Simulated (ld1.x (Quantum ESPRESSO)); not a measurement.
Building the ultrasoft potential for thallium (PBE, scalar-relativistic).

thallium (Tl), ultrasoft, made with ld1.x (Quantum ESPRESSO) 7.5 (PBE, scalar-relativistic). Core [Xe] 4f14 5d10, reference 6s1 6p0 (charge +2). Waves: 6s (bound): rcut 1.50, rcutus 2.05 bohr; 6s channel at -0.65 Ry: rcut 1.50, rcutus 2.05 bohr; 6p (bound, empty): rcut 1.90, rcutus 2.35 bohr; 6p channel at -0.85 Ry: rcut 1.90, rcutus 2.35 bohr; 6d channel at -0.1 Ry: rcut 1.50, rcutus 2.05 bohr; 6d channel at 1.35 Ry: rcut 1.50, rcutus 2.05 bohr. Local part: all-electron potential smoothed inside 1.85 bohr (lloc = -1). Core correction: a·sin(br)/r model core, default radius (core density twice the valence density). Augmentation charge: built from norm-conserving waves at rcut, not smoothed further.

All-electron outer shells of the reference configuration (PBE, scalar-relativistic, ld1.x):

| shell | level (eV) | outermost node (bohr) | outermost maximum (bohr) |
| --- | --- | --- | --- |
| 6s | -25.37 | 1.04 | 2.00 |
| 6p | -16.03 | 1.22 | 2.54 |

(1) Estimate the cutoffs (Ry, on a coarse ladder) from which the occupation-weighted sum of valence levels, in a spherical-Bessel basis at the reference potential, stays within 10 and 1 mRy of its value at 400 Ry.

(2) Does the potential have ghost states?

(3) Is the overlap operator S = 1 + Σ q|β⟩⟨β| positive definite (Bessel basis up to 400 Ry)?

Answers

(1) 8 Ry and 12 Ry.

(2) Ghost state, extra bound levels that the all-electron valence spectrum of the same l lacks: s at -24.9 eV. A true bound ghost makes a file unfit for plane-wave use.

(3) Yes: its lowest eigenvalue is 0.22 (d channel).

Its largest configuration-test error is -284 meV (6s2 6p1). Test run stopped at test 2 of 7 (negative rho).

The calculation behind this took 1.8 s on one thread (processor not recorded).
